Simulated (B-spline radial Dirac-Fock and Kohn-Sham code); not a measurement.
**The M4-N67N67 Auger spectrum of U³⁺**

System: uranium as U³⁺, [Rn] 5f3.

Level of theory: Dirac-Fock ΔSCF + Breit + QED; an atomic code on a B-spline grid. The two-hole levels come from diagonalising the Coulomb interaction among the jj configurations; intensities are independent-particle Coulomb rates. Kinetic energies are from the vacuum level. The model has no electron correlation. Open outer shells are spectators and are not coupled to the holes.

```csv
kinetic energy (eV),J,leading jj holes (weight),leading LS term (weight),intensity (%)
2863.2,0,N6N6 (0.92),¹S0 (0.71),0.8
2875.3,2,N6N6 (0.91),¹D2 (0.48),4.3
2880.4,4,N6N6 (0.99),³H4 (0.65),20.5
2881.7,1,N6N7 (1.00),³P1 (1.00),0.5
2883.3,6,N6N7 (0.97),¹I6 (0.96),50.9
2885.0,2,N6N7 (0.87),³P2 (0.57),1.1
2887.1,0,N7N7 (0.92),³P0 (0.71),0.0
2889.9,3,N6N7 (1.00),³F3 (1.00),2.6
2890.3,4,N6N7 (0.99),³F4 (0.36),7.4
2892.1,5,N6N7 (1.00),³H5 (1.00),11.1
2895.5,2,N7N7 (0.94),¹D2 (0.52),0.3
2900.7,4,N7N7 (1.00),³F4 (0.60),0.2
2902.2,6,N7N7 (0.97),³H6 (0.96),0.4
```

The strongest line, by its leading LS label ¹I6, lies at 2883.3 eV. The mean weight of the leading component is 0.96 in jj and 0.73 in LS coupling, so jj labels describe these levels better.

Values without a named source are computed, but for edge energies of neutral atoms, which are taken from tables.
